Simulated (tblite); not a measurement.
C7H9ClO2.
Atom-mapped SMILES: `[CH2:1]=[CH:2]/[C:3]([CH3:4])=[C:5](\[O:6][CH3:7])[C:8](=[O:9])[Cl:10]` (hydrogens: H11, H12 on C1; H13 on C2; H14, H15, H16 on C4; H17, H18, H19 on C7)

Computed geometry: GFN2-xTB, gas phase.

Entries marked ? are missing. Bonds in one row agree within 0.01 Å.

| coordinate | value |
| --- | --- |
| C1=C2 | 1.331 Å |
| C2–C3 | ? |
| C3–C4 | 1.492 Å |
| C3=C5 | ? |
| C5–O6 | 1.375 Å |
| O6–C7 | 1.417 Å |
| C5–C8 | 1.461 Å |
| C8=O9 | 1.193 Å |
| C8–Cl10 | ? |
| C1–H11 | 1.076 Å |
| C1–H12 | 1.076 Å |
| C2–H13 | 1.081 Å |
| C4–H14, C4–H15, C4–H16 | 1.087 Å |
| C7–H17, C7–H18, C7–H19 | 1.092 Å |
| C1–C2–C3 | 125.4° |
| C2–C3–C4 | 118.1° |
| C2–C3–C5 | ? |
| C4–C3–C5 | 123.8° |
| C3–C5–O6 | ? |
| C3–C5–C8 | 122.6° |
| O6–C5–C8 | 117.5° |
| C5–O6–C7 | 115.2° |
| C5–C8–O9 | 129.3° |
| C5–C8–Cl10 | ? |
| O9–C8–Cl10 | 118.7° |

Fill in the missing values.

- C2–C3 = 1.453 Å, drawn single (alkene CH carbon to fully substituted alkene carbon); 0.01 Å below the sum of covalent radii, 1.46 Å.
- C3=C5 = 1.365 Å, drawn double (fully substituted alkene carbon to vinylic carbon bearing oxygen); 0.09 Å below the sum of covalent radii, 1.46 Å.
- C8–Cl10 = 1.780 Å, drawn single (ends: acyl halide carbon; chlorine bonded to C); 0.03 Å above the sum of covalent radii, 1.75 Å.
- C2–C3–C5 = 118.1°, at the fully substituted alkene carbon; the outer atoms are 2.417 Å apart.
- C3–C5–O6 = 119.7°, at the vinylic carbon bearing oxygen; the outer atoms are 2.369 Å apart.
- C5–C8–Cl10 = 112.0°, at the acyl halide carbon; the outer atoms are 2.694 Å apart.

Radii are Cordero's, carbon taken as 0.76, 0.73 or 0.69 Å for four, three, and two or fewer neighbours.

Its GFN2-xTB frequencies are all real (lowest 30 cm⁻¹). The numbers are those of one conformer (C1–C2–C3–C4 -4°, C3–C5–O6–C7 -116°, C3–C5–C8–O9 24°).
